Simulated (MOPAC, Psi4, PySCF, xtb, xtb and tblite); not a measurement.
Two geometries of C₉H₈OSSe, SMILES c1(sccc1OC)-c1[se]ccc1, relaxed at GFN2-xTB with one dihedral held; other torsions can differ between them too.

Structure A

```
20

C      2.3035    -1.4548    -1.5181
O      1.1497    -1.0168    -0.8308
C      1.2481     0.1754    -0.1710
C      1.8192     1.3782    -0.6470
C      1.6623     2.4024     0.2307
S      0.7909     1.9397     1.6397
C      0.6350     0.3113     1.0578
C     -0.0500    -0.7197     1.7603
C     -0.6405    -0.6515     2.9957
C     -1.2331    -1.8511     3.4382
C     -1.1333    -2.8907     2.5679
Se    -0.2299    -2.4333     1.0123
H      3.1870    -1.4164    -0.8750
H      2.1068    -2.4853    -1.8073
H      2.4809    -0.8539    -2.4155
H      2.3314     1.4722    -1.5874
H      1.9970     3.4151     0.1316
H     -0.6435     0.2567     3.5758
H     -1.7262    -1.9299     4.3929
H     -1.5162    -3.8828     2.7237
```

Structure B

```
20

C      2.3641    -1.3491    -1.6663
O      1.1882    -1.0368    -0.9367
C      1.2765     0.1268    -0.2076
C      0.6493     1.3403    -0.5743
C      0.8256     2.3140     0.3538
S      1.7286     1.7685     1.7137
C      1.8703     0.1758     1.0367
C      2.4199    -0.9235     1.7626
C      3.1219    -0.8842     2.9391
C      3.4537    -2.1441     3.4773
C      3.0164    -3.2058     2.7506
Se     2.0883    -2.6972     1.2276
H      3.2537    -1.3510    -1.0278
H      2.2106    -2.3446    -2.0783
H      2.5123    -0.6314    -2.4804
H      0.1128     1.4684    -1.4966
H      0.4788     3.3272     0.3309
H      3.3958     0.0470     3.4070
H      4.0114    -2.2498     4.3927
H      3.1593    -4.2430     2.9931
```

**Question.** Which is lower in energy at the level PBE0-D3(BJ)/def2-SVP // GFN2-xTB in Psi4 1.11, and by how much?

**Answer.** A is lower, by 8.23 kJ/mol (dihedral C1–O2–C3–C4: 45° in A, 105° in B).

E(B) − E(A) in kJ/mol at the other levels, on the same two geometries: GFN2-xTB (xtb and tblite) 18.14; PBE0/def2-SVP // GFN2-xTB (Psi4) 9.96; PBE/def2-SVP // GFN2-xTB (Psi4) 10.85; PBE-D3(BJ)/def2-SVP // GFN2-xTB (Psi4) 8.99; AM1, restricted, heats of formation // GFN2-xTB (MOPAC) 1.80; PM3, restricted, heats of formation // GFN2-xTB (MOPAC) 5.90; GFN1-xTB // GFN2-xTB (xtb) 11.29; restricted B3LYP/6-31G*, spherical d, density fitting // GFN2-xTB (PySCF) 9.27.
